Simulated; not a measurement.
# Energy profile

The step: C₂H₄BrF (CC(F)Br) → C₂H₃F (C=CF) + HBr; bonds formed: Br1–H8; bonds broken: Br1–C2, C5–H8 (atoms numbered as in the saddle structure below).

```csv
atom,x (Å),y (Å),z (Å)
Br1,-1.6673,-1.1946,1.3297
C2,-0.3394,0.4215,-0.6022
F3,-0.6208,-0.1592,-1.7157
H4,-1.0706,1.1597,-0.2916
C5,0.8157,0.0837,0.1006
H6,1.1902,0.8520,0.7707
H7,1.5466,-0.5192,-0.4277
H8,0.1456,-0.6439,0.8363
```

Electronic energies by CCSD(T) at an estimated basis limit (MP2 extrapolated from triple and quadruple zeta, plus CCSD(T) − MP2 in triple zeta), on PBE0-D4/def2-TZVP structures; C$_{2}$H$_{4}$BrF, singlet; no counterpoise correction. Basis: def2-TZVPP and def2-QZVPP; cores frozen in the correlated methods. Filled d shells of the heavier atoms are correlated. The def2 sets are not built for correlating such inner shells, so the correlated values are less sure here. Extrapolation: Hartree–Fock as exp(−7.88 √X), correlation as X^−2.97.

(1) Give the profile in kcal/mol, counted from the start structure. (Judge from chemistry; the value comes from the calculation.)

No T1 diagnostic of these runs exceeds 0.022.

Results:

(1) Computed:
```
                                                                                                        point  kcal/mol
                                                                                              start structure      0.00
                                                                                                       saddle     57.41
                                                                                                end structure     21.12
separated: HBr (Br1, H8; singlet) + C$_{2}$H$_{3}$F (linked as [CH2][CH][F]; C2, F3, H4, C5, H6, H7; singlet)     23.16
```

For scale, one of the runs: CCSD(T)/def2-TZVPP, 197 basis functions, launched by `dft run in.yaml --threads 4 --pin off --events-out ev --progress --plain --max-ram 9574MiB`. Hardware: 4 CPU threads of an Intel Xeon Platinum 8259CL, shared host. Wall time 64 s; peak host memory 2.6 GiB.
